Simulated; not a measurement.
Consider the ligand exchange at the Si–O bond: `C[SiH](O)CF` + H–F → `C[SiH](F)CF` + H₂O.

Calculated with an electronic-structure code (gas phase, PBE0-D4/def2-TZVP geometries, no zero-point term in ΔE). CBS: MP2 limit from def2 TZ/QZ plus the TZ coupled-cluster correction, frozen cores. This one scheme is used for every species. One conformer a species, not always the lowest.

| species | CCSD(T)/CBS(def2) energy (Eh) |
| --- | --- |
| `C[SiH](O)CF` | -544.41681 |
| H–F | -100.39570 |
| `C[SiH](F)CF` | -568.44952 |
| H₂O | -76.37941 |

Problem. Work out ΔE.

Solution. ΔE = (-568.44952) + (-76.37941) − (-544.41681) − (-100.39570) = -0.01642 Eh = -10.3 kcal/mol.

Largest T1 diagnostic among the species: 0.011.

The D4 term adds +0.9 kcal/mol with B3LYP and +0.5 kcal/mol with PBE0; it sums over pairs of atoms, weighted by their polarisabilities, and B3LYP, whose exchange is more repulsive, gets the larger term. In def2-TZVPP, CCSD(T) changes the Hartree–Fock value by +2.1 kcal/mol (the triples alone add +0.4 kcal/mol) and MP2 changes it by +2.6 kcal/mol.

B3LYP here is the variant with VWN-RPA as its local correlation; programs differ in this.

Wall-clock times of runs on species here (2 to 12 atoms): PBE0-D4/def2-TZVP vibrational analysis (3 runs), 0.8 s to 2.9 min each; CCSD(T)/def2-TZVPP single point (4 runs), 0.25 s to 2.4 min each. They ran on 2 to 4 threads of Arm Neoverse V2 or Intel Xeon Platinum 8259CL (where recorded). Some hosts were shared with other jobs. The program was a development build.
